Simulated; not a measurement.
Breaking the C4–H5 bond in CH4OPb (SMILES C[O][PbH]) (multiplicity 1 held, fragments rigid). Energies count from the point at 1.096 Å.
Geometry at that point (charge 0, multiplicity 1):
```xyz
7

Pb    -0.1809    -0.2465     0.3404
H     -1.2280    -0.7418    -1.1382
O      1.0053     1.0693    -0.7791
C      0.8971     1.3487    -2.1557
H      0.7105     2.4184    -2.3063
H      1.8370     1.1000    -2.6624
H      0.0880     0.7879    -2.6394
```

Restricted levels (R-, RO-) in cc, def2 and unpolarised 6-31G sets keep to the state of the molecule at rest. Active spaces are followed from a long bond inwards. Levels need not reach the same state.

Frozen-core correlation. Filled d and f shells under p-block atoms count as core.

Run with Gaussian orbitals.  In def2 rows elements past Kr take small-core potentials, without spin–orbit coupling.

R-PBE/def2-TZVPP gives 119.94 kcal/mol for the energy at R = 3.508 Å.

Where do these levels fall relative to PBE: R-r2SCAN/def2-TZVPP, R-wB97X-V/def2-TZVPP, R-MP2/def2-TZVPP, R-CCSD(T)/def2-TZVPP, SC-NEVPT2 on CASSCF(2,2)/def2-TZVPP, FIC-MRCISD+Q on CASSCF(2,2)/def2-TZVPP.

R-r2SCAN/def2-TZVPP 8.18; R-wB97X-V/def2-TZVPP 32.44; R-MP2/def2-TZVPP 22.36; R-CCSD(T)/def2-TZVPP -35.21; SC-NEVPT2 on CASSCF(2,2)/def2-TZVPP -17.02; FIC-MRCISD+Q on CASSCF(2,2)/def2-TZVPP -14.93 kcal/mol. 3 of 6 lie above PBE; the widest gap is to R-CCSD(T)/def2-TZVPP. That value, well below both multireference levels, is a failure of the method and not the bond's true energy: restricted coupled cluster breaks down, and can turn over, on the last points of a bond-breaking curve.

Doubts at one or more of the structures used: a restricted determinant that unrestricted orbitals would lower (R-PBE/def2-TZVPP, R-r2SCAN/def2-TZVPP, R-wB97X-V/def2-TZVPP, R-MP2/def2-TZVPP, R-CCSD(T)/def2-TZVPP); other coupled-cluster roots lie near (R-CCSD(T)/def2-TZVPP); T1 above 0.05 (R-CCSD(T)/def2-TZVPP).
